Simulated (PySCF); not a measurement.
Aza analogues, biphenyl 2N. Gas-phase values, no solvent. One relaxed conformer stands for each flexible species; it need not be the lowest. Strings in code marks are SMILES.

These are TPSSh-D3(BJ)/def2-TZVP // B3LYP-D3(BJ)/def2-SVP in PySCF values and carry that method's errors. All candidates: neutral, multiplicity 1. Excitations are Tamm–Dancoff values on a coarser integration grid. The basis has no diffuse functions, so Rydberg states are missing or too high.

```
Item                    Value
-------------------  --------
LUMO                 -2.24 eV
HOMO                 -6.77 eV
T1 excitation (TDA)   3.64 eV
```

Question: Name which member has these values.
A. `c1ccc(-c2ncccn2)cc1` (C–C–C–N torsion 180°)
B. `c1cc(-c2ccncc2)ccn1` (C–C–C–C torsion 34°)
C. `c1ccc(-c2cncnc2)cc1` (C–C–C–C torsion 37°)
D. `c1ccc(-c2ccccc2)cc1` (C–C–C–C torsion 37°)

Answer: B, `c1cc(-c2ccncc2)ccn1` (C–C–C–C torsion 34°). The others give `c1ccc(-c2ncccn2)cc1` (C–C–C–N torsion 180°): -1.94 eV, -6.32 eV, 3.30 eV; `c1ccc(-c2cncnc2)cc1` (C–C–C–C torsion 37°): -1.86 eV, -6.40 eV, 3.52 eV; `c1ccc(-c2ccccc2)cc1` (C–C–C–C torsion 37°): -1.34 eV, -6.00 eV, 3.49 eV
